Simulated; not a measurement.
Gas-phase electronic energies from the program, PBE0-D4/def2-TZVP geometries. CBS: MP2 limit from def2 TZ/QZ plus the TZ coupled-cluster correction, frozen cores. For Se outer-core shells are correlated without core-valence functions, which leaves a few kJ/mol of doubt a bond. Scalar relativity is left out up to krypton. Each species was taken in one conformer, which may not be the lowest.

Consider the redistribution: `C[Se]BCF` + `BN=CC` → `BN=CBCF` + `C[Se]C`.

```tsv
level	ΔE (kJ/mol)
CCSD/def2-TZVPP	101.9
CCSD/CBS(def2)	102.4
```

**Question.** What does CCSD(T)/CBS give? (Best estimate.)

**Answer.** The calculation gave: +103.6 kJ/mol. The listed levels differ from it by -1.7, -1.2 kJ/mol.

Largest T1 diagnostic among the species: 0.015.

In def2-TZVPP, CCSD(T) changes the Hartree–Fock value by +5.4 kJ/mol (the triples alone add +1.2 kJ/mol) and MP2 changes it by +9.5 kJ/mol. From PBE to PBE0 (25 % exact exchange), in def2-TZVPP and without D4, ΔE moves by +3.5 kJ/mol.

CCSD(T)/CBS has its own doubt, a few kJ/mol and more with outer-core shells, so smaller differences from it don't rank the levels.

Wall times of runs on species here (9 to 12 atoms): PBE0-D4/def2-TZVPP single point (4 runs), 2 to 3.3 s each; CCSD(T)/def2-TZVPP single point (4 runs), 27 s to 4.6 min each. They ran on 2 to 4 threads of Arm Neoverse V1 or Arm Neoverse V2 (where recorded). Some hosts were shared with other jobs. The program was a development build.
